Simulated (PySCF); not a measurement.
Compound: C6H9FO2.
InChI=1S/C6H9FO2/c1-8-6-2-3-9-4-5(6)7/h2-3,5-6H,4H2,1H3/t5-,6-/m1/s1

Computed with PySCF at wB97X-D/def2-SVPD, non-relativistic, on one gas-phase PBE0-D3(BJ)/def2-SVP geometry that isn't relaxed in the solvent. The solvent is an IEF-PCM continuum (Bondi radii, 1.10 Å for H, scaled by 1.2), and excitations are vertical TDDFT with non-equilibrium linear response and a frozen core. Specific hydrogen bonds and non-electrostatic terms are outside this model.

Gas-phase singlets (H = HOMO, L = LUMO):

| state | E (eV) | λ (nm) | f | leading configuration |
| --- | --- | --- | --- | --- |
| S1 | 6.548 | 189 | 0.182 | H→L 95% |
| S2 | 6.700 | 185 | 0.030 | H→L+1 83% |
| S3 | 7.470 | 166 | 0.044 | H-1→L 82% |
| S4 | 7.591 | 163 | 0.005 | H→L+4 40% |
| S5 | 7.713 | 161 | 0.004 | H→L+3 32% |

What are the lowest 5 singlets in chloroform (ε = 4.711)?

| state | E (eV) | λ (nm) | f | leading configuration | change by rank (eV) |
| --- | --- | --- | --- | --- | --- |
| S1 | 6.480 | 191 | 0.254 | H→L 95% | -0.068 |
| S2 | 6.712 | 185 | 0.033 | H→L+1 83% | +0.012 |
| S3 | 7.484 | 166 | 0.051 | H-1→L 83% | +0.014 |
| S4 | 7.665 | 162 | 0.009 | H→L+4 39% | +0.074 |
| S5 | 7.757 | 160 | 0.005 | H→L+3 35% | +0.044 |

The ground-state energy changes by -0.172 eV from gas to chloroform. By how much does the total energy of gas-phase S1 change?

E(S1) = E(S0) + excitation energy, so it changes by -0.172 − 0.068 = -0.240 eV: it is lowered more than the ground state, which is what a red shift means. This is the vertical state, with the slow part of the continuum still set for S0.

How do the frontier levels move from gas to chloroform?

```csv
orbital,gas (eV),solvent (eV),change (eV)
LUMO+2,2.67,2.74,+0.07
LUMO+1,2.38,2.47,+0.09
LUMO,2.10,2.16,+0.06
HOMO,-8.65,-8.61,+0.04
HOMO-1,-9.66,-9.65,+0.01
HOMO-2,-11.05,-11.04,+0.01
HOMO-3,-11.50,-11.40,+0.10
```

The HOMO–LUMO gap goes from 10.75 to 10.77 eV.

wB97X-D is run here without its empirical dispersion term; that term would change no orbital, density or response property at a fixed geometry.

Of two timed runs behind this (TDDFT wB97X-D/def2-SVPD; inputs of 18 atoms), the shorter took 2.4 min of wall time and the longer 12 min, on one thread of Intel Xeon at 2.5 GHz. The hosts were shared with other jobs.
